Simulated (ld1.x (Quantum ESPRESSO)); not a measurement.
**Scattering properties, PAW potential for tantalum**

ld1.x (Quantum ESPRESSO) 7.5 input, shortened:

```
&input
   title='Ta', zed=73., rel=1, dft='BLYP', iswitch=3,
   config='[Xe] 4f14 5d3 6s2 6p0'
 /
 &inputp
   pseudotype=3, lpaw=.true., tm=.true., lloc=-1, rcloc=2.40,
   nlcc=.true.,
   which_augfun='PSQ', rmatch_augfun_nc=.true.
 /
6
5S  1  0   2.00   0.00  1.95  2.15  0.0
6S  2  0   2.00   0.00  1.95  2.15  0.0
5P  2  1   6.00   0.00  2.00  2.55  0.0
6P  3  1   0.00   0.00  2.00  2.55  0.0
5D  3  2   3.00   0.00  1.90  2.30  0.0
5D  3  2   0.00   2.00  1.90  2.30  0.0
 &test
   configts(1)='5s2 5p6 5d3 6s2 6p0'
 /
```

The phase is arctan(r·u′/u) with u = r·R(r), unwrapped; energies in Ry, scanned from -7 to 5 Ry. A pole is an energy at which the radial function vanishes at the test radius. The pseudo phase is shifted by a multiple of π to meet the all-electron one at the reference energy, and phase errors are pseudo minus all-electron; the curves can meet again beyond the range given. Levels narrower than the energy grid can be missing from the lists of poles.

For each channel, where are the poles, and over which energies does the pseudopotential scatter like the atom?

| channel | radius (bohr) | reference energy (Ry) | poles, all-electron | poles, pseudo | unbroken range about the reference energy with phases within 0.05 rad | phase error 1 Ry above the reference energy (rad) |
| --- | --- | --- | --- | --- | --- | --- |
| s | 2.76 | -0.39 | -5.33, 1.94 | -5.33, 1.68 | below 2.2 | -0.011 |
| p | 2.76 | -0.10 | -2.80, 3.49 | -2.80, 2.33 | below 0.5 | -0.114 |
| d | 2.76 | -0.25 | 0.34 | 0.34 | the whole range | -0.000 |

Phases in the d channel:

```tsv
E (Ry)	all-electron	pseudo
-7.00	1.432	1.432
-6.48	1.427	1.427
-5.96	1.420	1.420
-5.44	1.413	1.413
-4.92	1.404	1.404
-4.40	1.394	1.394
-3.88	1.382	1.382
-3.36	1.366	1.366
-2.84	1.345	1.345
-2.32	1.316	1.316
-1.80	1.271	1.270
-1.28	1.182	1.181
-0.76	0.898	0.898
-0.24	-0.920	-0.919
0.28	-1.546	-1.547
0.80	-1.702	-1.702
1.32	-1.815	-1.815
1.84	-1.969	-1.969
2.36	-2.317	-2.318
2.88	-3.358	-3.367
3.40	-4.184	-4.193
3.92	-4.443	-4.451
4.44	-4.557	-4.565
4.96	-4.622	-4.632
```

Time and hardware: the run behind this needed 2.6 s of wall time on one thread (processor not recorded).
